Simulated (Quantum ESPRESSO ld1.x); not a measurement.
Input file for ld1.x (Quantum ESPRESSO 7.5):

```
 &input
    zed=87.0,
    iswitch=1,
    rel=1,
    dft='SLA-VWN',
    config='[Rn] 7s1 6d0 7p0',
    verbosity='high',
    prefix='ld1',
    max_out_wfc=37,
    file_charge='ld1.rho',
 /
```

It prints:

```
     Program LD1 v.7.5 starts

     --------------------------- All-electron run ----------------------------

     scalar relativistic calculation

     atomic number is 87.00
     dft =SLA-VWN   lsd =0 sic =0 latt =0  beta=0.20 tr2=1.0E-14
     Exchange-correlation= SLA-VWN
                           (   1   2   0   0   0   0   0)
     mesh =2135 r(mesh) = 100.09221 a.u. xmin = -8.00 dx = 0.00800
     1 Ry =  13.60569312 eV, c = 137.03599908

     n l     nl                  e(Ry)          e(Ha)          e(eV)
     1 0     1S 1( 2.00)   -7448.584115141   -3724.292057571-101343.1496714
     2 0     2S 1( 2.00)   -1362.716141130    -681.358070565 -18540.6976300
     2 1     2P 1( 6.00)   -1151.849740408    -575.924870204 -15671.7140918
     3 0     3S 1( 2.00)    -336.114834854    -168.057417427  -4573.0752971
     3 1     3P 1( 6.00)    -276.721728466    -138.360864233  -3764.9909180
     4 0     4S 1( 2.00)     -81.256350130     -40.628175065  -1105.5489642
     4 1     4P 1( 6.00)     -61.821515624     -30.910757812   -841.1245700
     3 2     3D 1(10.00)    -220.782619045    -110.391309523  -3003.9005616
     5 0     5S 1( 2.00)     -16.311785307      -8.155892654   -221.9331452
     5 1     5P 1( 6.00)     -10.552385476      -5.276192738   -143.5725185
     4 2     4D 1(10.00)     -40.803136255     -20.401568128   -555.1549503
     6 0     6S 1( 2.00)      -2.109631684      -1.054815842    -28.7030013
     5 2     5D 1(10.00)      -4.241497405      -2.120748703    -57.7085121
     4 3     4F 1(14.00)     -17.970226078      -8.985113039   -244.4973814
     6 1     6P 1( 6.00)      -0.907135720      -0.453567860    -12.3422102
     7 0     7S 1( 1.00)      -0.171418482      -0.085709241     -2.3322673
     6 2     6D 1( 0.00)      -0.022844036      -0.011422018     -0.3108089
     7 1     7P 1( 0.00)      -0.047810166      -0.023905083     -0.6504904

     final scf error:  4.1E-15 reached in  26 iterations

     Etot =  -48492.261304 Ry,  -24246.130652 Ha, -659770.826137 eV

     Ekin =   55862.103503 Ry,   27931.051752 Ha,  760042.637473 eV
     Encl = -121872.772905 Ry,  -60936.386452 Ha,-1658163.548188 eV
     Eh   =   18349.376002 Ry,    9174.688001 Ha,  249655.978887 eV
     Exc  =    -830.967905 Ry,    -415.483952 Ha,  -11305.894309 eV

     normalization and overlap integrals

     s(1S/1S) =  1.000000  <r> =   0.0148  <r2> =    0.0003  r(max) =   0.0090
     s(1S/2S) = -0.047135
     s(1S/3S) = -0.020654
     s(1S/4S) = -0.010397
     s(1S/5S) = -0.005037
     s(1S/6S) = -0.002082
     s(1S/7S) = -0.000591
     s(2S/2S) =  1.000000  <r> =   0.0622  <r2> =    0.0046  r(max) =   0.0526
     s(2S/3S) = -0.013475
     s(2S/4S) = -0.006453
     s(2S/5S) = -0.003091
     s(2S/6S) = -0.001275
     s(2S/7S) = -0.000362
     s(2P/2P) =  1.000000  <r> =   0.0572  <r2> =    0.0040  r(max) =   0.0444
     s(2P/3P) = -0.010314
     s(2P/4P) = -0.004697
     s(2P/5P) = -0.002129
     s(2P/6P) = -0.000751
     s(2P/7P) = -0.000169
     s(3S/3S) =  1.000000  <r> =   0.1605  <r2> =    0.0295  r(max) =   0.1487
     s(3S/4S) = -0.004762
     s(3S/5S) = -0.002196
     s(3S/6S) = -0.000899
     s(3S/7S) = -0.000255
     s(3P/3P) =  1.000000  <r> =   0.1636  <r2> =    0.0311  r(max) =   0.1499
     s(3P/4P) = -0.003947
     s(3P/5P) = -0.001723
     s(3P/6P) = -0.000604
     s(3P/7P) = -0.000136
     s(4S/4S) =  1.000000  <r> =   0.3503  <r2> =    0.1384  r(max) =   0.3309
     s(4S/5S) = -0.001583
     s(4S/6S) = -0.000633
     s(4S/7S) = -0.000179
     s(4P/4P) =  1.000000  <r> =   0.3754  <r2> =    0.1600  r(max) =   0.3528
     s(4P/5P) = -0.001267
     s(4P/6P) = -0.000435
     s(4P/7P) = -0.000098
     s(3D/3D) =  1.000000  <r> =   0.1484  <r2> =    0.0258  r(max) =   0.1217
     s(3D/4D) = -0.002899
     s(3D/5D) = -0.001079
     s(3D/6D) = -0.000137
     s(5S/5S) =  1.000000  <r> =   0.7491  <r2> =    0.6277  r(max) =   0.7019
     s(5S/6S) = -0.000402
     s(5S/7S) = -0.000112
     s(5P/5P) =  1.000000  <r> =   0.8474  <r2> =    0.8070  r(max) =   0.7851
     s(5P/6P) = -0.000268
     s(5P/7P) = -0.000060
     s(4D/4D) =  1.000000  <r> =   0.3916  <r2> =    0.1766  r(max) =   0.3556
     s(4D/5D) = -0.000880
     s(4D/6D) = -0.000110
     s(6S/6S) =  1.000000  <r> =   1.7575  <r2> =    3.4659  r(max) =   1.5747
     s(6S/7S) = -0.000057
     s(5D/5D) =  1.000000  <r> =   1.0347  <r2> =    1.2230  r(max) =   0.9067
     s(5D/6D) = -0.000063
     s(4F/4F) =  1.000000  <r> =   0.3972  <r2> =    0.1864  r(max) =   0.3129
     s(6P/6P) =  1.000000  <r> =   2.2598  <r2> =    5.8077  r(max) =   1.9388
     s(6P/7P) = -0.000027
     s(7S/7S) =  1.000000  <r> =   5.3862  <r2> =   33.0244  r(max) =   4.5271
     s(6D/6D) =  1.000000  <r> =   6.5913  <r2> =   55.0759  r(max) =   4.3496
     s(7P/7P) =  1.000000  <r> =   8.2016  <r2> =   77.0240  r(max) =   6.8626

     ------------------------ End of All-electron run ------------------------
```

Run on one thread of a shared host, so times are rough (Intel(R) Xeon(R) Processor @ 2.60GHz): 0.7 s of CPU time, 0.73 s wall, 26 iterations on 2135 mesh points.
